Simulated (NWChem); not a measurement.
System: BNH$_{3}$F$_{3}$; SMILES of its parts FB(F)F.N

Input file for NWChem:

```
start job
memory heap 200 mb stack 900 mb global 1100 mb
geometry units angstroms noautosym nocenter noautoz
  B      0.000000     0.000000     0.240840
  F      0.922182    -0.962213     0.554027
  F     -1.294392    -0.317527     0.554027
  F      0.372209     1.279739     0.554027
  N      0.000000     0.000000    -1.474681
  H     -0.631041     0.717711    -1.832735
  H     -0.306035    -0.905353    -1.832735
  H      0.937076     0.187642    -1.832735
end
basis spherical
  * library cc-pvtz
end
dft
  xc b3lyp
  iterations 150
  semidirect filesize 400000000
end
property
  efieldgrad
end
task dft property
```

Geometry: optimised at B3LYP/6-31G* (spherical d).

Vzz is the largest principal value of the second derivative of the potential at the nucleus (NWChem prints the opposite sign); η is the asymmetry. Non-relativistic.

Atoms are numbered as in the input.

What results follow from this input? (B3LYP/cc-pVTZ.) Quantities: Vzz B1 (a.u.); η B1; Vzz N5 (a.u.); η N5.

The vzz B1 (a.u.) is 0.138 and the η B1 is 0.00. The vzz N5 (a.u.) is -0.522 and the η N5 is 0.00.
